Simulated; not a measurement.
Consider the formal exchange of groups at a Zn–N bond: `C[S][Zn][NH2]` + `CC(C)C(C)C` → `C[S][Zn][CH](C)C` + `CC(C)N`.

Isolated molecules relaxed with PBE0-D4/def2-TZVP; ΔE leaves out vibrations. CCSD(T)/CBS is the MP2 limit (def2-TZVPP, def2-QZVPP) plus CCSD(T) − MP2 in def2-TZVPP, frozen cores. Functionals use def2-TZVPP. B3LYP here is the variant with VWN-RPA as its local correlation; programs differ in this. Scalar relativity is left out up to krypton. Each species was taken in one conformer, which may not be the lowest.

```csv
level,ΔE (kcal/mol),difference from CCSD(T)/CBS
revPBE-D4,16.1,-3.3
B3LYP-D4,16.9,-2.5
r2SCAN0-D4,18.1,-1.3
r2SCAN,17.2,-2.2
B3LYP,15.2,-4.2
r2SCAN0,17.7,-1.7
RPA@PBE/def2-TZVPP,17.5,-1.9
SCS-MP2/def2-TZVPP,19.0,-0.4
CCSD/def2-TZVPP,18.7,-0.7
SCS-MP2/def2-QZVPP,19.6,0.2
CCSD(T)/CBS,19.4,0
```

Largest T1 diagnostic among the species: 0.014.

From PBE to PBE0 (25 % exact exchange), in def2-TZVPP and without D4, ΔE moves by +1.2 kcal/mol. The D4 term adds +1.8 kcal/mol with B3LYP and +1.1 kcal/mol with PBE0; it sums over pairs of atoms, weighted by their polarisabilities, and B3LYP, whose exchange is more repulsive, gets the larger term. At CCSD(T), def2-SVP lies −5.0 kcal/mol from the extrapolated value and def2-TZVPP −0.7 kcal/mol.

CCSD(T)/CBS has its own doubt, a few kJ/mol, so smaller differences from it don't rank the levels.

Wall-clock times of runs on species here: PBE0-D4/def2-TZVP vibrational analysis (3 runs), 1.7 to 2.2 min each. They ran on 2 to 4 threads of Arm Neoverse V1 or Arm Neoverse V2 (where recorded), plus one NVIDIA H100 GPU for one of the runs. Some shared hosts and GPUs; development build.
